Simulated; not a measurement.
Consider the formal exchange of groups at a C–B bond: `FCCBS` + CH₄ → `CCCF` + `BS`.

Computed with an electronic-structure code on PBE0-D4/def2-TZVP structures; ΔE is electronic, products minus reactants. CCSD(T)/CBS adds triple-zeta CCSD(T) − MP2 to the extrapolated MP2 energy (def2 sets, frozen cores). This one scheme is used for every species. Functionals use def2-TZVPP. B3LYP here is the variant with VWN-RPA as its local correlation; programs differ in this. One conformer a species, not always the lowest.

```json
{"level": "PBE-D4", "ΔE (kJ/mol)": "51.5", "difference from CCSD(T)/CBS": "4.2"}
{"level": "PBE0-D4", "ΔE (kJ/mol)": "50.0", "difference from CCSD(T)/CBS": "2.7"}
{"level": "B3LYP-D4", "ΔE (kJ/mol)": "49.5", "difference from CCSD(T)/CBS": "2.2"}
{"level": "ωB97X-V", "ΔE (kJ/mol)": "46.1", "difference from CCSD(T)/CBS": "-1.2"}
{"level": "ωB97M-V", "ΔE (kJ/mol)": "48.7", "difference from CCSD(T)/CBS": "1.4"}
{"level": "B2PLYP", "ΔE (kJ/mol)": "47.1", "difference from CCSD(T)/CBS": "-0.2"}
{"level": "r2SCAN", "ΔE (kJ/mol)": "51.3", "difference from CCSD(T)/CBS": "4.0"}
{"level": "PBE0", "ΔE (kJ/mol)": "48.0", "difference from CCSD(T)/CBS": "0.7"}
{"level": "HF/def2-TZVPP", "ΔE (kJ/mol)": "39.2", "difference from CCSD(T)/CBS": "-8.1"}
{"level": "MP2/def2-TZVPP", "ΔE (kJ/mol)": "49.1", "difference from CCSD(T)/CBS": "1.8"}
{"level": "CCSD/def2-TZVPP", "ΔE (kJ/mol)": "45.2", "difference from CCSD(T)/CBS": "-2.1"}
{"level": "CCSD(T)/def2-TZVPP", "ΔE (kJ/mol)": "46.6", "difference from CCSD(T)/CBS": "-0.7"}
{"level": "MP2/def2-QZVPP", "ΔE (kJ/mol)": "49.4", "difference from CCSD(T)/CBS": "2.1"}
{"level": "HF/CBS(def2)", "ΔE (kJ/mol)": "38.9", "difference from CCSD(T)/CBS": "-8.4"}
{"level": "MP2/CBS(def2)", "ΔE (kJ/mol)": "49.8", "difference from CCSD(T)/CBS": "2.5"}
{"level": "CCSD/CBS(def2)", "ΔE (kJ/mol)": "46.0", "difference from CCSD(T)/CBS": "-1.3"}
{"level": "CCSD(T)/CBS", "ΔE (kJ/mol)": "47.3", "difference from CCSD(T)/CBS": "0"}
```

Largest T1 diagnostic among the species: 0.015.

The D4 term adds +3.1 kJ/mol with B3LYP and +1.9 kJ/mol with PBE0; it sums over pairs of atoms, weighted by their polarisabilities, and B3LYP, whose exchange is more repulsive, gets the larger term. In def2-TZVPP, CCSD(T) changes the Hartree–Fock value by +7.4 kJ/mol (the triples alone add +1.4 kJ/mol) and MP2 changes it by +9.9 kJ/mol.

CCSD(T)/CBS has its own doubt, a few kJ/mol and more with outer-core shells, so smaller differences from it don't rank the levels.

Wall times of runs on species here (5 to 11 atoms): PBE0-D4/def2-TZVPP single point (4 runs), 0.25 to 2.9 s each on 2 to 4 threads; B3LYP-D4/def2-TZVPP single point (4 runs), 0.4 to 4.4 s each on 2 to 4 threads; wB97X-V/def2-TZVPP single point (4 runs), 0.75 to 7.5 s each on 2 to 4 threads; PBE0-D4/def2-TZVP relaxation (4 runs), 0.85 to 34 s each on 2 to 4 threads; CCSD(T)/def2-QZVPP single point (2 runs), 4.8 to 12 s each on 2 threads; CCSD(T)/def2-TZVPP single point (4 runs), 0.55 s to 2.6 min each on 2 to 4 threads. They ran on various AMD EPYC, Arm Neoverse and Intel Xeon processors (where recorded). Some hosts were shared, and the program was a development build.
